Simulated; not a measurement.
Ts, configuration [Rn] 5f14 6d10 7s2 7p5 (a chosen configuration; the ground configuration is not known). All-electron calculation, Dirac Kohn-Sham, LDA (Slater exchange, Perdew-Wang correlation), spin-unpolarised, spherical densities, finite nucleus; open shells fill j = l - 1/2 first; Fermi nuclear charge, rms radius 6.13 fm (estimated from 0.836 A^(1/3) + 0.57 fm). Program: a radial shooting solver on a logarithmic mesh with Libxc functionals.

Spin-orbit splittings of the eigenvalues, e(l+1/2) - e(l-1/2), with zeta = 2 splitting/(2l+1) and mean radii in bohr:

\begin{tabular}{lrrrrr}
shell & occ. & splitting (eV) & zeta (eV) & <r> j=l-1/2 & <r> j=l+1/2 \\ \hline
2p & 6 & 14010 & 9340 & 0.02802 & 0.04238 \\
3p & 6 & 3414 & 2276 & 0.09032 & 0.1159 \\
3d & 10 & 547.6 & 219.1 & 0.09852 & 0.1053 \\
4p & 6 & 987.6 & 658.4 & 0.2061 & 0.2523 \\
4d & 10 & 150.9 & 60.38 & 0.2431 & 0.2550 \\
4f & 14 & 45.08 & 12.88 & 0.2337 & 0.2392 \\
5p & 6 & 293.4 & 195.6 & 0.4188 & 0.5072 \\
5d & 10 & 40.02 & 16.01 & 0.5307 & 0.5558 \\
5f & 14 & 9.165 & 2.619 & 0.6201 & 0.6346 \\
6p & 6 & 68.64 & 45.76 & 0.8668 & 1.081 \\
6d & 10 & 6.278 & 2.511 & 1.309 & 1.398 \\
7p & 5 & 7.599 & 5.066 & 2.217 & 3.172 \\
\end{tabular}

Time and hardware: the run behind this took 0.18 s of wall time on one thread of AMD EPYC 7R43. The host was shared with other jobs.
